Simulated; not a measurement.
Reactions of ClFH$_{3}$HfNO (`[NH2][Hf]([OH])([F])[Cl]`).

Computed with an electronic-structure code on PBE0-D4/def2-TZVP structures; ΔE is electronic, products minus reactants. CCSD(T)/CBS adds triple-zeta CCSD(T) − MP2 to the extrapolated MP2 energy (def2 sets, frozen cores). This one scheme is used for every species. DFT in def2-TZVPP. def2 core potentials past Kr. For As, Hf, Se outer-core shells are correlated without core-valence functions, which leaves a few kJ/mol of doubt a bond. Scalar relativity is left out up to krypton. One conformer a species, not always the lowest.

```json
{"reaction": "`[NH2][Hf]([OH])([F])[Cl]` + HCl → `[NH2][Hf]([F])([Cl])[Cl]` + H₂O", "r2SCAN-D4 (kcal/mol)": "-7.3", "PBE-D4 (kcal/mol)": "-7.1"}
{"reaction": "`[NH2][Hf]([OH])([F])[Cl]` + `CS[AsH2]` → `C[S][Hf]([OH])([F])[Cl]` + `N[AsH2]`", "r2SCAN-D4 (kcal/mol)": "10.6", "PBE-D4 (kcal/mol)": "10.9"}
{"reaction": "`[NH2][Hf]([OH])([F])[Cl]` + H₂O → `[OH][Hf]([OH])([F])[Cl]` + NH₃", "r2SCAN-D4 (kcal/mol)": "-16.4", "PBE-D4 (kcal/mol)": "-15.2"}
{"reaction": "`[NH2][Hf]([OH])([F])[Cl]` + `CCCCCO` → `[NH2][Hf]([OH])([OH])[F]` + `CCCCCCl`", "r2SCAN-D4 (kcal/mol)": "3.3", "PBE-D4 (kcal/mol)": "2.8"}
{"reaction": "`[NH2][Hf]([OH])([F])[Cl]` + NH₃ → `[NH2][Hf]([NH2])([F])[Cl]` + H₂O", "r2SCAN-D4 (kcal/mol)": "17.2", "PBE-D4 (kcal/mol)": "16.1"}
{"reaction": "`[NH2][Hf]([OH])([F])[Cl]` + CH₃SH → `C[S][Hf]([OH])([F])[Cl]` + NH₃", "r2SCAN-D4 (kcal/mol)": "-4.7", "PBE-D4 (kcal/mol)": "-4.9"}
{"reaction": "`[NH2][Hf]([OH])([F])[Cl]` + H₂O → `[NH2][Hf]([OH])([OH])[F]` + HCl", "r2SCAN-D4 (kcal/mol)": "10.4", "PBE-D4 (kcal/mol)": "10.2"}
{"reaction": "`[NH2][Hf]([OH])([F])[Cl]` + NH₃ → `[NH2][Hf]([NH2])([OH])[F]` + HCl", "r2SCAN-D4 (kcal/mol)": "27.3", "PBE-D4 (kcal/mol)": "25.8"}
{"reaction": "`[NH2][Hf]([OH])([F])[Cl]` + HCl → `[OH][Hf]([F])([Cl])[Cl]` + NH₃", "r2SCAN-D4 (kcal/mol)": "-23.7", "PBE-D4 (kcal/mol)": "-22.5"}
{"reaction": "`[NH2][Hf]([OH])([F])[Cl]` + H₂Se → `[OH][Hf]([F])([Cl])[SeH]` + NH₃", "r2SCAN-D4 (kcal/mol)": "-8.7", "PBE-D4 (kcal/mol)": "-8.6"}
```

Question: Give the CCSD(T)/CBS values in the same order. (An estimate is asked.)

Answer: Computed: -7.2, 10.5, -15.5, 1.5, 16.2, -4.3, 10.0, 26.0, -22.7, -8.9 kcal/mol.

Largest T1 diagnostic: 0.015, for `[NH2][Hf]([OH])([OH])[F]`.

Wall times of runs on species here (2 to 18 atoms): PBE0-D4/def2-TZVPP single point (18 runs), 0.2 to 6 s each on 2 to 4 threads, plus one NVIDIA H100 GPU for 3 of the runs; r2SCAN-D4/def2-TZVPP single point (18 runs), 0.45 to 9 s each on 2 to 4 threads, plus one NVIDIA H100 GPU for 3 of the runs; CCSD(T)/def2-TZVPP single point (18 runs), 0.25 s to 4.4 min each on 2 to 4 threads, plus one NVIDIA H100 GPU for 6 of the runs; PBE0-D4/def2-TZVP vibrational analysis (13 runs), 0.8 s to 2.3 min each on 2 to 4 threads. They ran on various AMD EPYC, Arm Neoverse and Intel Xeon processors (where recorded). Some hosts and some GPUs were shared with other jobs. The program was a development build.
